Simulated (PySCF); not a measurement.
Molfile (atoms numbered from 1):
```
C5H13AlBF2N
     RDKit          3D

 23 23  0  0  0  0  0  0  0  0999 V2000
    1.6863    0.5730    1.0749 C   0  0  0  0  0  0  0  0  0  0  0  0
    0.7083    0.0015    0.1437 N   0  0  0  0  0  0  0  0  0  0  0  0
    1.2687   -0.0626   -1.2142 C   0  0  0  0  0  0  0  0  0  0  0  0
    0.1270   -1.9267    0.6959 Al  0  0  0  0  0  4  0  0  0  0  0  0
   -1.6998   -1.5495   -0.0350 C   0  0  0  0  0  0  0  0  0  0  0  0
   -1.6852   -0.0951   -0.5247 C   0  0  0  0  0  0  0  0  0  0  0  0
   -0.5950    0.7187    0.2062 C   0  0  2  0  0  0  0  0  0  0  0  0
   -0.6028    2.2305   -0.2286 B   0  0  0  0  0  0  0  0  0  0  0  0
    0.4234    2.8569   -0.7784 F   0  0  0  0  0  0  0  0  0  0  0  0
   -1.6955    2.9435   -0.0469 F   0  0  0  0  0  0  0  0  0  0  0  0
    1.2658    0.5758    2.0894 H   0  0  0  0  0  0  0  0  0  0  0  0
    2.5908   -0.0505    1.0829 H   0  0  0  0  0  0  0  0  0  0  0  0
    1.9657    1.5998    0.7847 H   0  0  0  0  0  0  0  0  0  0  0  0
    2.1869   -0.6632   -1.1895 H   0  0  0  0  0  0  0  0  0  0  0  0
    0.5636   -0.5638   -1.8896 H   0  0  0  0  0  0  0  0  0  0  0  0
    1.4983    0.9412   -1.6040 H   0  0  0  0  0  0  0  0  0  0  0  0
    1.1660   -2.8710   -0.0837 H   0  0  0  0  0  0  0  0  0  0  0  0
    0.2627   -1.8412    2.2984 H   0  0  0  0  0  0  0  0  0  0  0  0
   -2.4336   -1.6567    0.7825 H   0  0  0  0  0  0  0  0  0  0  0  0
   -2.0341   -2.2260   -0.8373 H   0  0  0  0  0  0  0  0  0  0  0  0
   -2.6452    0.4263   -0.3738 H   0  0  0  0  0  0  0  0  0  0  0  0
   -1.4996   -0.0520   -1.6116 H   0  0  0  0  0  0  0  0  0  0  0  0
   -0.8805    0.7154    1.2764 H   0  0  0  0  0  0  0  0  0  0  0  0
  1  2  1  0
  2  3  1  0
  2  4  1  0
  4  5  1  0
  5  6  1  0
  6  7  1  0
  7  8  1  0
  8  9  1  0
  8 10  1  0
  7  2  1  0
  1 11  1  0
  1 12  1  0
  1 13  1  0
  3 14  1  0
  3 15  1  0
  3 16  1  0
  4 17  1  0
  4 18  1  0
  5 19  1  0
  5 20  1  0
  6 21  1  0
  6 22  1  0
  7 23  1  1
M  CHG  2   2   1   4  -1
M  END
```

Geometry: PBE0-D3(BJ)/def2-SVP; GIAO absolute shieldings from PySCF 2.14, gas phase, non-relativistic, averaged over equivalent atoms.

At HF/pcSseg-1 (242 basis functions, 25 s wall time on 1 thread of an Arm Neoverse V2, shared host):
| atoms | σ (ppm) |
| --- | --- |
| C7 | 142.5 |
| C1 | 148.4 |
| C3 | 155.1 |
| C6 | 169.1 |
| C5 | 191.9 |
| N2 | 244.5 |
| Al4 | 434.0 |
| B8 | 86.2 |
| F9/F10 | 288.4 |
| H17 | 27.96 |
| H18 | 28.06 |
| H11/H12/H13 | 29.23 |
| H14/H15/H16 | 29.35 |
| H21 | 29.79 |
| H23 | 29.90 |
| H22 | 30.44 |
| H19 | 31.53 |
| H20 | 31.72 |

Problem. Estimate the result of repeating the calculation with PBE0/pcSseg-1.

Solution. 
```csv
atoms,σ at PBE0/pcSseg-1,change
C7,127.0,-15.5
C1,137.4,-11.0
C3,145.0,-10.1
C6,156.8,-12.3
C5,183.0,-8.9
N2,218.7,-25.8
Al4,386.2,-47.8
B8,72.8,-13.4
F9/F10,238.7,-49.7
H17,27.12,-0.84
H18,27.20,-0.86
H11/H12/H13,28.69,-0.54
H14/H15/H16,28.84,-0.51
H21,29.10,-0.69
H23,28.99,-0.91
H22,29.63,-0.81
H19,30.86,-0.67
H20,31.08,-0.64
```

The largest change is at F9/F10 (fluorine bonded to B). Cost: 242 basis functions, 60 s wall time on 1 thread of an Arm Neoverse V2, shared host. The order of the carbon signals is the same at both levels.

A carbon bonded to boron is broadened by the quadrupolar boron nucleus and is often missing from a measured spectrum.
